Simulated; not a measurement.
Reactions of CH7AlOSi2, SMILES `[SiH3][SiH]1O[CH2][AlH]1`.

Computed with an electronic-structure code on PBE0-D4/def2-TZVP structures; ΔE is electronic, products minus reactants. CBS: MP2 limit from def2 TZ/QZ plus the TZ coupled-cluster correction, frozen cores. This one scheme is used for every species. DFT in def2-TZVPP. B3LYP here is the variant with VWN-RPA as its local correlation; programs differ in this. Each species was taken in one conformer, which may not be the lowest.

| reaction | B3LYP-D4 (kcal/mol) | PBE0-D4 (kcal/mol) | ωB97X-V (kcal/mol) | B2PLYP (kcal/mol) |
| --- | --- | --- | --- | --- |
| `[SiH3][SiH]1O[CH2][AlH]1` + `BOC` → `[CH2]1O[SiH2][AlH]1` + `COB[SiH3]` | 6.5 | 7.1 | 5.8 | 5.9 |
| `[SiH3][SiH]1O[CH2][AlH]1` + `CBO[SiH2]F` → `F[SiH]1O[CH2][AlH]1` + `CBO[SiH2][SiH3]` | 3.3 | 3.8 | 3.2 | 4.3 |
| `[SiH3][SiH]1O[CH2][AlH]1` + `OC[SiH2]Cl` → `[SiH3]OC[SiH2]Cl` + `[CH2]1O[SiH2][AlH]1` | -19.3 | -14.8 | -19.3 | -20.9 |
| `[SiH3][SiH]1O[CH2][AlH]1` + `[OH][Al]([Cl])[Cl]` → `[SiH3][O][Al]([Cl])[Cl]` + `[CH2]1O[SiH2][AlH]1` | -24.2 | -19.9 | -24.1 | -25.7 |
| `[SiH3][SiH]1O[CH2][AlH]1` + `CCBS` → `CCBS[SiH3]` + `[CH2]1O[SiH2][AlH]1` | -9.7 | -8.6 | -10.4 | -10.8 |
| `[SiH3][SiH]1O[CH2][AlH]1` + `[SiH3][AlH][SH]` → `[SiH3][AlH][S][SiH3]` + `[CH2]1O[SiH2][AlH]1` | -12.5 | -11.7 | -13.1 | -12.8 |
| `[SiH3][SiH]1O[CH2][AlH]1` + `NC(=O)S` → `O=C(S)N[SiH3]` + `[CH2]1O[SiH2][AlH]1` | -10.6 | -7.4 | -10.9 | -11.8 |
| `[SiH3][SiH]1O[CH2][AlH]1` + `CO[SiH2]C` → `CO[SiH2]C[SiH3]` + `[CH2]1O[SiH2][AlH]1` | 1.1 | 2.3 | 0.1 | 0.1 |

Question: Give the CCSD(T)/CBS values in the same order. (An estimate is asked.)

Answer: Computed: 6.2, 4.1, -19.5, -24.4, -10.9, -13.7, -11.8, 0.0 kcal/mol.

Largest T1 diagnostic: 0.015, for `NC(=O)S`.

Wall-clock times of runs on species here (5 to 15 atoms): PBE0-D4/def2-TZVPP single point (19 runs), 0.95 to 7.5 s each on 2 to 4 threads, plus one NVIDIA H100 GPU for one of the runs; PBE0-D4/def2-TZVP vibrational analysis (13 runs), 28 s to 4.3 min each on 2 to 4 threads, plus one NVIDIA H100 GPU for one of the runs. They ran on various AMD EPYC, Arm Neoverse and Intel Xeon processors (where recorded). Some hosts and some GPUs were shared, and the program was a development build.
